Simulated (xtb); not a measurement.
xtb input:

```bash
xtb mol.xyz --gfn 2 --sp --chrg 1 --uhf 1
```
mol.xyz:
```
2

Cu    -0.00000000    -0.00000000    -0.77981385
Cl     0.00000000     0.00000000     1.33027069
```

Question: What final total energy does it print?

Answer: -7.91389 Eh (GFN2-xTB).
